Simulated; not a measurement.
F3+, 6 electrons, occupied as [He] 2s2 2p2.

All-electron calculation, non-relativistic Kohn-Sham, TPSS, spin-unpolarised, spherical densities, point nucleus; meta-GGA in the generalised Kohn-Sham scheme. Program: a radial shooting solver on a logarithmic mesh with Libxc functionals.

Energy parts (Ry):
part                      energy
total                 -190.76284
kinetic                190.43937
electron-nucleus      -426.66707
Hartree                 62.37862
exchange-correlation   -16.91376

Orbitals (lengths in bohr, moments of r in powers of bohr; <r^-3> diverges for s and p1/2; r(max) is where P^2 peaks):
| orbital | occ. | eigenvalue (Ry) | <r^4> | r(max) | <r> | <r^-3> |
|---|---|---|---|---|---|---|
| 1s | 2 | -54.74730 | 0.004525 | 0.1146 | 0.1759 | - |
| 2s | 2 | -6.74616 | 1.457 | 0.7160 | 0.8754 | - |
| 2p | 2 | -5.34729 | 1.504 | 0.6232 | 0.8301 | 11.87 |

The highest occupied level is 2p at -72.754 eV. Virial ratio -V/T = 2.00170. The electron density at the nucleus is 456.9 e/bohr^3. The density falls to 0.001 e/bohr^3 at r = 2.25 bohr. For comparison, the ionisation energy in NIST's Atomic Spectra Database is 87.18 eV (semi-empirical). In exact Kohn-Sham theory the highest level is minus the ionisation energy, but local and semilocal functionals leave it too shallow, through self-interaction and a potential that decays too fast; potentials with the right tail come closer.

Beside tabulated values, note that spin-unpolarised runs miss the spin-polarisation part of the exchange energy of open shells.

Time and hardware: the run behind this took 0.04 s of wall time on one thread (processor not recorded).
